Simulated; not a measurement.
Pd2+, 44 electrons, occupied as [Ar] 3d10 4s1 4p6 4d9 (not the ground configuration). All-electron calculation, scalar-relativistic Kohn-Sham, LDA (Slater exchange, Perdew-Wang correlation), spin-unpolarised, spherical densities, point nucleus. Program: a radial shooting solver on a logarithmic mesh with Libxc functionals.

Normalised radial functions P(r) = r R(r), r in bohr:

| r | 3s | 4s |
|---|---|---|
| 0.004011 | 0.3253 | 0.1423 |
| 0.006178 | 0.4372 | 0.1912 |
| 0.009517 | 0.5488 | 0.2399 |
| 0.01466 | 0.6103 | 0.2663 |
| 0.02276 | 0.5249 | 0.2278 |
| 0.03506 | 0.1798 | 0.0749 |
| 0.054 | -0.4350 | -0.1952 |
| 0.08318 | -0.9838 | -0.4269 |
| 0.1292 | -0.7261 | -0.2797 |
| 0.1989 | 0.6146 | 0.3346 |
| 0.3064 | 1.7806 | 0.6602 |
| 0.472 | 1.4198 | -0.1202 |
| 0.7329 | 0.4192 | -1.1286 |
| 1.129 | 0.0383 | -0.9551 |
| 1.739 | 0.0007 | -0.2946 |
| 2.679 | 0.0000 | -0.0303 |
| 4.159 | 0.0000 | -0.0006 |
| 6.406 | 0.0000 | 0.0000 |
| 9.868 | 0.0000 | 0.0000 |

3s: eigenvalue -664.02 eV, 2 radial nodes at r = 0.0404, 0.168 bohr, <r> = 0.380 bohr, 90 % of the charge inside 0.560 bohr. 4s: eigenvalue -112.52 eV, 3 radial nodes at r = 0.0401, 0.161, 0.452 bohr, <r> = 0.937 bohr, 90 % of the charge inside 1.36 bohr.

The run behind this took 0.15 s on one thread (processor not recorded).
